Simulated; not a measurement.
`BC([SiH3])Cl` + H₂ → `BCCl` + SiH₄ at 298.15 K and 1 bar (hydrogenolysis of a C–Si bond).

Program: an electronic-structure code. Geometries: PBE0-D4/def2-TZVP. ΔE: electronic, gas phase. CCSD(T)/CBS is the MP2 limit (def2-TZVPP, def2-QZVPP) plus CCSD(T) − MP2 in def2-TZVPP, frozen cores. This one scheme is used for every species.

| species | CCSD(T)/CBS energy (Eh) | H − E (kJ/mol) | S (J/(mol·K)) |
| --- | --- | --- | --- |
| `BC([SiH3])Cl` | -815.28706 | 186.2 | 330.5 |
| H₂ | -1.17544 | 35.1 | 130.4 |
| `BCCl` | -525.00385 | 139.3 | 279.7 |
| SiH₄ | -291.46306 | 92.1 | 204.8 |

H − E and S are ideal-gas, rigid-rotor, harmonic terms from PBE0-D4/def2-TZVP, for one conformer and one mirror image of each species. For small species the MP2-based limit differs from directly extrapolated CCSD(T) by up to some mEh (0.8 for H₂); such offsets cancel only in part. 1 Eh = 2625.50 kJ/mol, R = 8.31446 J/(mol·K).

Problem. By hand: ΔE, ΔH, ΔS and ΔG.

Solution. ΔE = (-525.00385) + (-291.46306) − (-815.28706) − (-1.17544) = -0.00441 Eh = -11.6 kJ/mol. Δ(H − E) = 139.3 + 92.1 − 186.2 − 35.1 = 10.1, so ΔH = -1.5 kJ/mol. ΔS = 279.7 + 204.8 − 330.5 − 130.4 = 23.6 J/(mol·K). ΔG = -1.5 − 298.15 × (23.6)/1000 = -8.5 kJ/mol.

Problem. By hand: the equilibrium constant, and the temperature at which ΔG would vanish if ΔH and ΔS stayed fixed.

Solution. log₁₀ K = −ΔG/(RT ln 10) = 1.5. ΔH and −TΔS have one sign here, so there is no such temperature.

TΔS isn't small against ΔH here. A doubt of 5 kJ/mol in ΔE shifts log₁₀ K by 0.9 here. Other conformers and mirror images would add mixing entropy, several J/(mol·K) or more a flexible species. These are equilibria of isolated gas molecules and say nothing of rates. Largest T1 diagnostic: 0.011 (customary marks: 0.02 for closed shells, 0.045 for open ones).

Wall times of runs on species here (2 to 10 atoms): PBE0-D4/def2-TZVPP single point (4 runs), 0.05 to 7.5 s each; CCSD(T)/def2-QZVPP single point (2 runs), 0.15 to 12 s each; PBE0-D4/def2-TZVP relaxation (4 runs), 0.15 to 69 s each; CCSD(T)/def2-TZVPP single point (4 runs), 0.1 s to 2.2 min each; MP2/def2-QZVPP single point (2 runs), 8.5 to 49 s each; PBE0-D4/def2-TZVP vibrational analysis (4 runs), 0.15 s to 4.4 min each. They ran on 2 threads of Arm Neoverse V1 or Intel Xeon Platinum 8259CL (where recorded). Some hosts were shared with other jobs. The program was a development build.
